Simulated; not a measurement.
Reactions of `C[BH][AlH2]`.

Computed with an electronic-structure code on PBE0-D4/def2-TZVP structures; ΔE is electronic, products minus reactants. CCSD(T)/CBS adds triple-zeta CCSD(T) − MP2 to the extrapolated MP2 energy (def2 sets, frozen cores). This one scheme is used for every species. DFT in def2-TZVPP. Triplets are unrestricted, without spin–orbit coupling. Each species was taken in one conformer, which may not be the lowest. Close contacts that the SMILES don't draw, and that count in the energies: Al···F 1.99 Å in `[F][Al]([F])[S][AlH2]`.

```tsv
reaction	PBE0-D4 (kJ/mol)	B2PLYP (kJ/mol)
`C[BH][AlH2]` + `C=CCC` → `CC/C=[CH]/[AlH2]` + `BC`	-41	-50
`C[BH][AlH2]` + `BS` → `B[S][AlH2]` + `BC`	-131	-139
`C[BH][AlH2]` + `CO[SiH3]` → `CO[SiH2][BH][AlH2]` + CH₄	-2	6
`C[BH][AlH2]` + H₂O → `O[BH][AlH2]` + CH₄	-135	-145
`C[BH][AlH2]` + `[F][Al]([F])[SH]` → `[F][Al]([F])[S][AlH2]` + `BC`	-177	-180
`C[BH][AlH2]` + HCl → `[AlH2][BH]Cl` + CH₄	-100	-105
`C[BH][AlH2]` + `C=C=CF` → `C=C=C(F)BC` + `[AlH3]`	-77	-83
`C[BH][AlH2]` + `CC(O)O` → `CC(O)[O][AlH2]` + `BC`	-156	-176
`C[BH][AlH2]` + `CCO` → `CC[O][AlH2]` + `BC`	-160	-182
`C[BH][AlH2]` → `[BH2][AlH2]` + `[CH2]` (triplet)	482	472
```

Question: Give the CCSD(T)/CBS values in the same order. (Best estimate.)

Answer: The calculation gave: -47, -139, 2, -135, -184, -103, -79, -170, -174, 480 kJ/mol.

Largest T1 diagnostic: 0.015, for `BS`.

Wall-clock times of runs on species here (2 to 14 atoms): PBE0-D4/def2-TZVPP single point (24 runs), 0.2 to 4.7 s each; PBE0-D4/def2-TZVP vibrational analysis (21 runs), 0.8 s to 3.6 min each. They ran on 2 to 4 threads of various AMD EPYC, Arm Neoverse and Intel Xeon processors (where recorded). Some hosts were shared, so the times are rough. The program was a development build.
